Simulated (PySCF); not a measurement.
Job file and geometry (Å, from GFN2-xTB) of an NMR shielding run on `Cc1ccnnc1C1CCC1`, C9H12N2, GIAO PBE0/pcSseg-1 NMR shielding, non-relativistic, gas phase (PySCF); density fitting, a coarse starting grid and PySCF grid level 2 are the driver's defaults:

```
$ OMP_NUM_THREADS=1 python probes_run.py task.json out

{"job": {"kind": "nmr", "xc": "PBE0", "basis": "pcSseg-1"}, "charge": 0, "multiplicity": 1}
C     -1.613712    -1.726444     0.073973
C     -1.580650    -0.235245     0.010500
C     -2.718818     0.529142     0.187240
C     -2.589211     1.914724     0.124773
N     -1.434858     2.508524    -0.095273
N     -0.361425     1.798893    -0.270072
C     -0.386808     0.478510    -0.228909
C      0.916494    -0.231224    -0.409269
C      1.577342    -0.742362     0.894097
C      2.894436    -0.079080     0.470300
C      2.158447     0.637760    -0.670704
H     -0.933619    -2.087164     0.843555
H     -1.295970    -2.154372    -0.876649
H     -2.618622    -2.077884     0.297046
H     -3.678888     0.068580     0.373056
H     -3.435915     2.572412     0.260629
H      0.800500    -1.030657    -1.144525
H      1.142012    -0.290292     1.783489
H      1.607904    -1.823101     1.021328
H      3.633915    -0.796061     0.118832
H      3.355176     0.566885     1.213803
H      2.599294     0.539882    -1.659924
H      1.958222     1.685556    -0.465756
```

Problem. Write the output of this run.

Solution. 
```
coarse grid: 19344 points
cycle   1  E = -458.9069598827  dE =  1.896e+00  |g| = 4.410e-01  |ddm| = 4.669e+00
cycle   2  E = -458.9080067826  dE = -1.047e-03  |g| = 4.523e-01  |ddm| = 1.086e+00
cycle   3  E = -458.9570133133  dE = -4.901e-02  |g| = 9.382e-02  |ddm| = 5.225e-01
cycle   4  E = -458.9583782852  dE = -1.365e-03  |g| = 4.972e-02  |ddm| = 1.098e-01
cycle   5  E = -458.9589528514  dE = -5.746e-04  |g| = 1.372e-02  |ddm| = 7.258e-02
cycle   6  E = -458.9589990934  dE = -4.624e-05  |g| = 3.574e-03  |ddm| = 2.026e-02
cycle   7  E = -458.9590021527  dE = -3.059e-06  |g| = 4.033e-04  |ddm| = 3.992e-03
final grid: 187320 points
cycle   8  E = -459.0237894093  dE = -7.062e-05  |g| = 9.434e-03  |ddm| = 6.876e-02
cycle   9  E = -459.0237829299  dE =  6.479e-06  |g| = 1.094e-02  |ddm| = 2.190e-02
cycle  10  E = -459.0238117270  dE = -2.880e-05  |g| = 1.795e-03  |ddm| = 1.162e-02
cycle  11  E = -459.0238124736  dE = -7.465e-07  |g| = 5.419e-04  |ddm| = 2.416e-03
cycle  12  E = -459.0238125394  dE = -6.585e-08  |g| = 1.584e-04  |ddm| = 7.545e-04
cycle  13  E = -459.0238125455  dE = -6.061e-09  |g| = 3.884e-05  |ddm| = 2.062e-04
cycle  14  E = -459.0238125457  dE = -2.542e-10  |g| = 2.134e-05  |ddm| = 5.492e-05
converged SCF energy = -459.0238125457

GIAO shielding tensors (ppm)
atom      isotropic    diamagn.    paramagn.     s11        s22        s33       span
  0 C      165.981     247.816     -81.835    150.380    162.792    184.773     34.393
  1 C       47.472     264.616    -217.144    -62.489     25.394    179.512    242.000
  2 C       55.682     252.723    -197.041    -58.825     59.877    165.993    224.818
  3 C       32.628     251.233    -218.605    -94.736     46.456    146.163    240.898
  4 N     -185.579     324.147    -509.725   -617.882   -193.233    254.378    872.261
  5 N     -180.180     326.177    -506.357   -589.737   -189.830    239.027    828.764
  6 C       19.532     251.933    -232.401    -92.829     -2.094    153.520    246.349
  7 C      148.497     248.157     -99.660    134.252    150.436    160.804     26.552
  8 C      158.170     249.139     -90.969    142.584    152.011    179.914     37.329
  9 C      169.952     254.070     -84.118    158.652    168.726    182.478     23.826
 10 C      166.880     247.854     -80.974    149.148    168.900    182.591     33.443
 11 H       29.426      31.278      -1.853     23.787     30.444     34.046     10.260
 12 H       29.244      30.346      -1.102     24.270     28.884     34.577     10.307
 13 H       29.675      29.692      -0.017     24.490     28.686     35.850     11.360
 14 H       24.537      32.292      -7.755     21.169     22.609     29.834      8.665
 15 H       22.387      28.266      -5.879     19.634     20.097     27.430      7.795
 16 H       27.933      33.682      -5.749     23.585     28.532     31.682      8.097
 17 H       30.061      32.327      -2.266     26.715     29.919     33.551      6.836
 18 H       29.084      31.428      -2.345     24.410     28.546     34.295      9.885
 19 H       29.479      30.135      -0.656     26.172     27.258     35.006      8.834
 20 H       29.724      29.722       0.002     25.767     26.707     36.699     10.931
 21 H       29.518      30.366      -0.848     25.900     26.312     36.343     10.443
 22 H       26.981      31.297      -4.316     21.968     26.052     32.922     10.954
```

Problem. Turn these shieldings into chemical shifts. Chemical shifts δ = σref − σ; TMS for ¹³C (σ = 186.93 ppm), ¹H (σ = 31.72 ppm); ¹⁵N (σ = 267.73 ppm) vs NH3, all at this level.

Solution. Averaging equivalent atoms: C 6: 167.4; C 3: 154.3; C 1: 139.5; C 2: 131.2; C 7: 38.4; C 8/10: 24.4; C 0: 20.9; C 9: 17.0; N 4: 453.3; N 5: 447.9; H 15: 9.33; H 14: 7.18; H 16: 3.78; H 17/22: 3.20; H 18/21: 2.42; H 11/12/13: 2.27; H 19: 2.24; H 20: 1.99 ppm. Experimental scales use liquid or dissolved standards, which lie at an offset from isolated NH3 (liquid NH3: subtract about 20 ppm). Unscaled 15N shifts of sp2 nitrogen come out 20 to 40 ppm too high even then.

Size and cost of the density-fitted run: 247 basis functions, 67 s wall time on 1 thread of an Arm Neoverse V2, shared host; peak memory 1.1 GiB.
